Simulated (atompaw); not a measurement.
**Cutoff test, thorium (Th), PAW (atompaw)**

atompaw 4.2.0.5 input, output lines left out:

```
Th 90
GGA-PBE scalarrelativistic loggrid 2001 logderivrange -3 5 201
7 7 6 5 0 0
7 0 0
7 1 0
6 2 2
5 3 0
0 0 0
c
c
c
c
c
c
v
c
c
c
c
c
v
c
c
c
v
c
v
3
2.78 2.26 1.84 1.44
y
-0.5
n
y
-0.35
n
y
0.75
n
y
0.3
n
custom polynom2 7 10 vanderbiltortho besselshape
4 1 vpsmatchnc
2.78
2.78
2.78
2.78
2.78
2.68
1.72
1.72
```

The pseudo-atom Hamiltonian at the reference potential is diagonalised in spherical Bessel functions j_l(qr) that vanish at 20 bohr, with q² up to the cutoff. All-electron valence levels (Ry): 7s -1.1021, 7p -0.7548, 6d -1.0948, 5f -1.2217.

How do the lowest levels (Ry) of each channel move with the cutoff, and are there ghosts?

| cutoff (Ry) | s #1 | s #2 | s #3 | p #1 | p #2 | p #3 | p #4 | d #1 | d #2 | f #1 | Σ f·Δε (mRy) |
| --- | --- | --- | --- | --- | --- | --- | --- | --- | --- | --- | --- |
| 8 | -7.0580 | -1.0999 | -0.4589 | -2.6729 | -0.7464 | -0.3371 | -0.1741 | -1.0623 | -0.4058 | -0.4141 | 65.0 |
| 12 | -8.8296 | -1.1020 | -0.4600 | -2.6766 | -0.7538 | -0.3396 | -0.1758 | -1.0885 | -0.4130 | -0.4991 | 12.5 |
| 18 | -13.2282 | -2.3436 | -1.1017 | -2.8072 | -0.7553 | -0.3413 | -0.1799 | -1.0928 | -0.4149 | -1.0331 | 3.9 |
| 30 | -17.1470 | -4.5462 | -1.1020 | -7.0731 | -2.5754 | -0.7545 | -0.3399 | -1.0949 | -0.4154 | -1.2122 | 0.3 |
| 40 | -20.2559 | -5.5907 | -1.1020 | -9.7318 | -2.6335 | -0.7547 | -0.3400 | -2.7647 | -1.0945 | -1.2147 | 0.5 |
| 50 | -21.9660 | -6.1444 | -1.1020 | -11.9578 | -2.6508 | -0.7547 | -0.3400 | -4.3127 | -1.0946 | -1.2161 | 0.3 |
| 400 | -23.5675 | -6.9812 | -1.1020 | -14.3141 | -2.6763 | -0.7548 | -0.3400 | -6.1530 | -1.0948 | -1.2215 | 0.0 |

Result: ghost states, extra bound levels that the all-electron valence spectrum of the same l lacks: s at -320.7 eV, p at -194.8 eV, s at -95.0 eV, d at -83.7 eV, p at -36.4 eV (a true bound ghost makes a file unfit for plane-wave use); 10 mRy is reached at 15 Ry and 1 mRy at 40 Ry.

The cutoffs count occupied waves only; the empty 5f level needs 30 Ry at the loose tolerance.

Run time: the atompaw run behind this took 7.1 s on one thread (processor not recorded).
